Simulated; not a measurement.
The numbers below are computed, except where a source is named.
All-electron atom: Ra2+ in [Rn]. Level of theory: scalar-relativistic Kohn-Sham, PBE, spin-polarised, spherical densities, finite nucleus; Fermi nuclear charge, rms radius 5.7211 fm; hard spherical wall at 15 bohr (a radial shooting solver on a logarithmic mesh with Libxc functionals).

Normalised radial functions P(r) = r R(r), r in bohr:

```
   r/bohr * 5d (the largest magnitude, 1.15, reaches the edge; | marks zero)
0.0007865                             *
 0.001074                             *
  0.00148                             *
 0.002021                             *
 0.002784                             *
 0.003834                             *
 0.005237                             *
 0.007212                             *
 0.009853                             *
  0.01357                             *
  0.01854                             |*
  0.02553                             | *
  0.03516                             |  *
  0.04803                             |     *
  0.06614                             |        *
  0.09036                             |         *
   0.1244                             |       *
   0.1714                            *|
   0.2341                  *          |
   0.3224               *             |
   0.4405                          *  |
   0.6066                             |               *
   0.8353                             |                          *
    1.141                             |                      *
    1.572                             |           *
    2.147                             |   *
    2.957                             |*
    4.039                             *
    5.563                             *
     7.66                             *
    10.47                             *
```

5d: eigenvalue -81.610 eV, 2 radial nodes at r = 0.166, 0.461 bohr, <r> = 0.995 bohr, 90 % of the charge inside 1.46 bohr.

Time and hardware: the calculation behind this took 0.3 s on one thread (processor not recorded).
